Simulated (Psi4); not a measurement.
The Psi4 input:
```
memory 2 GB

molecule {
0 1
C    -0.02398035   -0.00988421    0.85291858
C     0.01415246   -0.64253561   -0.50675464
C     0.01392072    0.65410679   -0.49173477
H     0.86570208   -0.01692030    1.47406113
H    -0.94715748   -0.01665393    1.42309451
H     0.02873121   -1.56595013   -1.03014057
H     0.02816727    1.58940251   -0.99359004
}

set {
  basis 6-31g*
}

energy('tpssh')
print_variables()
```

What is the computed total energy (TPSSH/6-31G* run with Psi4)?

-116.6305 Eh

Estimate the dipole moment that TPSSH/6-31G* returns for this input.

0.49 D

Estimate the nuclear repulsion energy that TPSSH/6-31G* returns for this input.

64.1102 Eh

What number of basis functions does TPSSH/6-31G* give?

53
